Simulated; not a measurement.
The gradient vanishes at this geometry of O2Zr (point group D∞h).

```xyz
3

O      0.0000     0.0000    -1.8656
Zr     0.0000     0.0000     0.0000
O      0.0000     0.0000     1.8656
```
Charge 0, spin multiplicity 1.

Task: A frequency calculation with PBE/def2-TZVP with def2 ECPs, restricted follows. What does it show?

Result: Saddle of order 2, 363i, 363i cm⁻¹. Harmonic wavenumbers (cm⁻¹): 363i, 363i, 680, 827. The lowest imaginary mode moves mainly O1, O3. Stepping along it and relaxing lowers the energy by 2.46 eV: the network is kept, and the end is a bent chain O–Zr–O (that point against this one: O–Zr 1.78 against 1.87 Å; sorted bond angles differing by up to 73°), and the point group is then C2v (minimum). Spin–orbit coupling is left out, which matters for heavy atoms. The multiplicity was held at 1; other spin states were not compared, and one may lie lower.
